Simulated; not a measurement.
Input (CCSD(T)/cc-pVDZ):

Input:
```yaml
crystal:
  periodic: [false, false, false]
  atoms:
    - {symbol: C, position_ang: [-2.27486008, -0.51736437, -1.03478591]}
    - {symbol: C, position_ang: [-1.64988732, 0.21539019, 0.16517997]}
    - {symbol: C, position_ang: [-0.34875673, -0.35784894, 0.59890388]}
    - {symbol: C, position_ang: [0.93184616, 0.37681533, 0.44359211]}
    - {symbol: C, position_ang: [1.35612331, 0.52540917, -1.02466243]}
    - {symbol: O, position_ang: [1.92803086, -0.32468170, 1.19068545]}
    - {symbol: H, position_ang: [-2.43113331, -1.57270680, -0.80410268]}
    - {symbol: H, position_ang: [-3.24118476, -0.08177839, -1.29837853]}
    - {symbol: H, position_ang: [-1.62453084, -0.46209101, -1.90931701]}
    - {symbol: H, position_ang: [-2.36666892, 0.17968772, 0.99588294]}
    - {symbol: H, position_ang: [-1.52729365, 1.27438447, -0.08216508]}
    - {symbol: H, position_ang: [-0.29817783, -1.37757272, 0.96022045]}
    - {symbol: H, position_ang: [0.80928359, 1.39243189, 0.85813628]}
    - {symbol: H, position_ang: [2.28373772, 1.10090834, -1.10074810]}
    - {symbol: H, position_ang: [0.59173285, 1.05150471, -1.59898499]}
    - {symbol: H, position_ang: [1.51362120, -0.45833453, -1.46863825]}
    - {symbol: H, position_ang: [2.77957512, 0.09661156, 1.03324575]}
basis:
  gaussian:
    orbitals: cc-pVDZ
magnetization: {spin_polarized: true, initial_magnetization: 1}
correlation: {method: ccsd_t, electrons: outside_noble_gas}
```

Output:

```
WARN dft: RAYON_NUM_THREADS=12 ignored (pool sized by the plan → 12); use --threads N
Functional definition: HF
integrals: 0.51 GiB planned
1257 factors; integrals over basis functions are off by at most 1.2e-3 eV
0.60 GiB of device memory are held for the factors and their scratch space
mean field: 0.96 GiB planned
mean field evaluation 1: about -7358.0448 eV, gradient 2.8e1 eV
mean field evaluation 2: about -7358.2921 eV, gradient 2.8e1 eV
mean field evaluation 4: about -7362.6824 eV, gradient 3.6e0 eV
mean field evaluation 8: about -7362.7913 eV, gradient 1.9e-1 eV
mean field evaluation 16: about -7358.0444 eV, gradient 2.8e1 eV
mean field -7362.79199171 eV, -270.5776150158 hartree, gradient 2.2e-6 eV, S^2 0.763857; 0 other end points of the search recorded, 0 dependent functions left out
6 core orbitals not correlated
reference -7362.79199171 eV, -270.5776150158 hartree; 19, 18 occupied and 114, 115 virtual orbitals, 1257 factors
second order -23.88052950 eV of doubles, -0.00000000 eV of singles
coupled cluster: 5.60 GiB planned
cycle   1  -25.19402414 eV  change    -1.3e0 eV  update   9.8e-2
cycle   2  -25.82752705 eV  change   -6.3e-1 eV  update   2.9e-2
cycle   3  -25.94756226 eV  change   -1.2e-1 eV  update   1.3e-2
cycle   4  -25.95050812 eV  change   -2.9e-3 eV  update   4.3e-3
cycle   5  -25.95024613 eV  change    2.6e-4 eV  update   1.9e-3
cycle   6  -25.95028502 eV  change   -3.9e-5 eV  update   7.6e-4
cycle   7  -25.95008355 eV  change    2.0e-4 eV  update   2.9e-4
cycle   8  -25.95007447 eV  change    9.1e-6 eV  update   1.2e-4
cycle   9  -25.95008264 eV  change   -8.2e-6 eV  update   5.5e-5
cycle  10  -25.95005538 eV  change    2.7e-5 eV  update   2.4e-5
perturbative correction -0.72719033 eV, -0.0267237517 hartree
Total energy: -7389.46923743 eV, -271.5579857133 hartree
```
